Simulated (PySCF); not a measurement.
## Spinor energies of Am⁶⁵⁺ (americium, charge +65)

Start: [Ar] 3d10 4s2. Calculated with PySCF 2.14 in an uncontracted even-tempered set (15 s from 12 bohr⁻², ratio 2.8; 14 p from 16 bohr⁻², ratio 2.8; 8 d from 29 bohr⁻², ratio 2.8; 4 f from 63 bohr⁻², ratio 3): generalised Hartree-Fock with the X2C-1e Hamiltonian and a Gaussian nucleus; one run each with spin-orbit coupling (SO) switched off, then screened by Boettger's factors.

| spinor shell | electrons | ε, spin-free (eV) | ε, screened SO (eV) | weight of nominal j (screened SO) | rms radius, screened SO (bohr) |
| --- | --- | --- | --- | --- | --- |
| 1s1/2 | 2 | -130008.3 | -129917.5 | 1.000 | 0.0145 |
| 2s1/2 | 2 | -28121.2 | -28094.0 | 1.000 | 0.0588 |
| 2p1/2 | 2 | -23904.4 | -27260.8 | 1.000 | 0.0491 |
| 3s1/2 | 2 | -10094.2 | -10086.7 | 1.000 | 0.149 |
| 3p1/2 | 2 | -8902.3 | -9721.1 | 1.000 | 0.140 |
| 3p3/2 | 4 | -8902.3 | -8611.7 | 1.000 | 0.158 |
| 3d3/2 | 4 | -7938.0 | -8071.7 | 1.000 | 0.136 |
| 3d5/2 | 6 | -7938.0 | -7847.5 | 1.000 | 0.141 |
| 4s1/2 | 2 | -4926.5 | -4924.8 | 1.000 | 0.306 |

(1) Where does 2p3/2 lie, and what is the 2p spin-orbit splitting (screened SO)?

```csv
quantity,spin-free,screened SO
E (hartree),-26601.14032,-26702.09722
M_J,0,0
⟨J²⟩,0.000,0.000
⟨L²⟩,0.000,0.199
⟨S²⟩,0.000,0.199
```

Breit and QED terms are absent; they matter most for the inner s and p1/2 levels.

Densities and radii are taken from the X2C orbitals without a picture-change correction, which distorts them close to the nucleus.

Without spin-orbit coupling the j labels of p, d and f shells carry no meaning; the spin-free column gives the mean over the occupied spinors of each nl shell.

## Answers

(1) At -22744.7 eV, 4516.2 eV above 2p1/2.
